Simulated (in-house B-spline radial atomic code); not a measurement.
The outermost shell (largest non-relativistic mean radius) with and without relativity; Dirac values are averaged over j. Computed with a radial B-spline atomic code at the basis-set limit: non-relativistic Hartree-Fock and Dirac-Hartree-Fock, averages of the configuration (point nuclei without relativity, finite nuclei with it).

For ions that NIST doesn't list, the configuration is carried over from the isoelectronic series.

| ion | configuration | outermost shell | radius non-relativistic (bohr) | radius Dirac (bohr) | radius change (%) | level non-relativistic (eV) | level Dirac (eV) | spin-orbit splitting (eV) |
| --- | --- | --- | --- | --- | --- | --- | --- | --- |
| C4+ | 1s2 | 1s | 0.26676 | 0.2666 | -0.058596 | -392.304 | -392.47 | - |
| F4+ | [He] 2s2 2p1 | 2s | 0.8429 | 0.84184 | -0.12597 | -127.036 | -127.19 | - |
| Co4+ | [Ar] 3d5 | 3d | 0.86909 | 0.872 | 0.33485 | -78.240 | -77.812 | 0.23933 |
| Ru4+ | [Kr] 4d4 | 4d | 1.3593 | 1.3691 | 0.72424 | -59.818 | -59.132 | 0.43529 |
| Pm4+ | [Xe] 4f3 | ? | ? | ? | ? | ? | ? | ? |
| At4+ | [Xe] 4f14 5d10 6s2 6p1 | ? | ? | ? | ? | ? | ? | ? |
| Ts4+ | [Rn] 5f14 6d10 7s2 7p1 | 7p | 2.5326 | 2.3336 | -7.8598 | -41.475 | -44.878 | 12.135 |

Q: Fill in the row of Pm4+.

A: outermost shell: 5p; radius non-relativistic (bohr): 1.5873; radius Dirac (bohr): 1.5585; radius change (%): -1.8098; level non-relativistic (eV): -69.223; level Dirac (eV): -70.287; spin-orbit splitting (eV): 4.2585.

Q: Fill in the row of At4+.

A: outermost shell: 6p; radius non-relativistic (bohr): 2.2718; radius Dirac (bohr): 2.1895; radius change (%): -3.6206; level non-relativistic (eV): -45.700; level Dirac (eV): -47.027; spin-orbit splitting (eV): 4.539.

Cost: 14 timed runs behind this took 0.01 to 2.3 s of wall time each (median 0.21 s), on one thread (processor not recorded).
